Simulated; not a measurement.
Consider the isomerisation: `FCC(F)=C(F)F` → `C=C(F)C(F)(F)F`.

Computed with an electronic-structure code on PBE0-D4/def2-TZVP structures; ΔE is electronic, products minus reactants. CCSD(T)/CBS adds triple-zeta CCSD(T) − MP2 to the extrapolated MP2 energy (def2 sets, frozen cores). DFT in def2-TZVPP. Each species was taken in one conformer, which may not be the lowest.

`FCC(F)=C(F)F`:

```xyz
9

F    -1.121    1.051   -1.474
C    -0.718   -0.136   -0.887
C    -0.194    0.094    0.471
F    -1.094    0.391    1.415
C     1.084    0.024    0.819
F     2.054   -0.250   -0.019
F     1.530    0.209    2.031
H     0.050   -0.590   -1.516
H    -1.592   -0.792   -0.840
```

`C=C(F)C(F)(F)F`:

Cartesian coordinates in Å:
```
C 0.101 -1.357 -0.446
C -0.410 -0.151 -0.327
F -1.537 0.222 -0.928
C 0.171 0.977 0.481
F -0.687 1.381 1.422
F 1.300 0.608 1.082
F 0.438 2.031 -0.294
H -0.393 -2.105 -1.053
H 1.019 -1.606 0.064
```

Problem. Is it downhill or uphill in electronic energy at CCSD(T)/CBS, and by how much? (Estimate.)

Solution. Computed: Downhill: ΔE = -92.4 kJ/mol.

Problem. What do these levels give: LDA (SPW92), PBE-D4, r2SCAN-D4, ωB97M-V, LC-ωPBE, CCSD/def2-TZVPP? (Best estimate.)

Solution. Computed: LDA (SPW92) -81.5, PBE-D4 -75.7, r2SCAN-D4 -89.6, ωB97M-V -90.9, LC-ωPBE -83.9, CCSD/def2-TZVPP -94.4 kJ/mol.

Largest T1 diagnostic among the species: 0.012.

From BLYP to BHLYP (50 % exact exchange), in def2-TZVPP and without D4, ΔE moves by −16.1 kJ/mol. Leaving LDA and LC-ωPBE aside and taking each functional with its dispersion term where it has one, the values, not all of them listed here, spread over 17.6 kJ/mol, from r2SCAN0-D4 to BLYP-D4. LDA lies −6.8 kJ/mol from PBE without D4. At CCSD(T), def2-SVP lies −14.3 kJ/mol from the extrapolated value and def2-TZVPP −1.8 kJ/mol.

Wall-clock times of runs on species here (9 atoms): BLYP-D4/def2-TZVPP single point (2 runs), 1.7 to 1.8 s each; LC-wPBE/def2-TZVPP single point, 2.1 s; r2SCAN-D4/def2-TZVPP single point (2 runs), 3.3 to 4 s each; wB97M-V/def2-TZVPP single point (2 runs), 8 to 9.5 s each; PBE0-D4/def2-TZVP relaxation (2 runs), 22 to 29 s each; CCSD(T)/def2-TZVPP single point (2 runs), 3.3 to 4.7 min each. They ran on 4 threads of Arm Neoverse V2 (where recorded). Some hosts were shared, and the program was a development build.
